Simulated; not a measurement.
Neutral arsenic, configuration [Ar] 3d10 4s2 4p3. All-electron calculation, scalar-relativistic Kohn-Sham, RPBE, spin-polarised, spherical densities, point nucleus; open shells are filled with parallel spins first. Program: a radial shooting solver on a logarithmic mesh with Libxc functionals.

Normalised radial functions P(r) = r R(r), r in bohr:

r,3d up,3d down,4p down
0.002315,0.0000,0.0000,0.0006
0.003063,0.0000,0.0000,0.0010
0.00402,0.0000,0.0000,0.0016
0.005319,0.0001,0.0001,0.0027
0.006982,0.0002,0.0002,0.0044
0.009238,0.0004,0.0004,0.0073
0.01222,0.0009,0.0009,0.0120
0.01604,0.0019,0.0019,0.0191
0.02123,0.0041,0.0041,0.0304
0.02809,0.0087,0.0087,0.0470
0.03687,0.0178,0.0179,0.0693
0.04878,0.0364,0.0365,0.0985
0.06455,0.0718,0.0720,0.1308
0.08472,0.1334,0.1338,0.1570
0.1121,0.2393,0.2401,0.1636
0.1471,0.3959,0.3972,0.1317
0.1947,0.6136,0.6156,0.0455
0.2576,0.8630,0.8658,-0.0859
0.3381,1.0795,1.0828,-0.2136
0.4474,1.1974,1.2009,-0.2729
0.5919,1.1507,1.1538,-0.1989
0.7769,0.9577,0.9596,0.0009
1.028,0.6769,0.6759,0.2724
1.36,0.4020,0.3964,0.5119
1.785,0.2004,0.1924,0.6359
2.362,0.0760,0.0701,0.6208
3.101,0.0214,0.0191,0.5033
4.103,0.0038,0.0033,0.3377
5.428,0.0004,0.0003,0.1770
7.125,0.0000,0.0000,0.0732
9.427,0.0000,0.0000,0.0219

3d up: eigenvalue -40.299 eV, 0 radial nodes, <r> = 0.680 bohr, 90 % of the charge inside 1.14 bohr. 3d down: eigenvalue -40.056 eV, 0 radial nodes, <r> = 0.676 bohr, 90 % of the charge inside 1.13 bohr. 4p down (empty): eigenvalue -3.508 eV, 2 radial nodes at r = 0.216, 0.776 bohr, <r> = 2.67 bohr, 90 % of the charge inside 4.25 bohr.

Cost: the run behind this took 0.28 s on one thread of Arm Neoverse N1. The host was shared, so the time is rough.
